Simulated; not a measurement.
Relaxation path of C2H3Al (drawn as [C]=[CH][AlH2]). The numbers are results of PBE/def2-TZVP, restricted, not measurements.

```xyz
6

C     -1.0440    -0.1003     0.0033
C     -1.7460     0.6423    -0.8461
Al     0.9171     0.0424     0.0451
H     -1.5520    -0.7849     0.6734
H      1.7599    -0.8504     1.0662
H      1.6649     1.0509    -0.9419
```
Charge 0, spin multiplicity 1.

Energy above the end point at the optimiser's evaluations (trial steps that it rejected included):

(evaluation, kcal/mol): (1, 40.47); (3, 36.86); (4, 32.50); (6, 18.47); (7, 16.10); (9, 12.17); (10, 9.57); (12, 3.87); (13, 1.38); (15, 0.01); (16, 0.00); (18, 0.00)

Distances along the way (Å):

| evaluation | C1–Al3 | C2–Al3 |
|---|---|---|
| 1 | 1.97 | 2.87 |
| 4 | 1.98 | 2.47 |
| 7 | 2.36 | 1.91 |
| 11 | 2.96 | 1.92 |
| 14 | 3.15 | 1.92 |
| 18 | 3.14 | 1.91 |

Outcome: it rearranges (lost C1–Al3; formed C2–Al3); minimum (C2v). Another start of this set ends 11.4 kcal/mol lower at this level (bonds 1 Al–C, 1 C–C, 3 C–H; Cs).
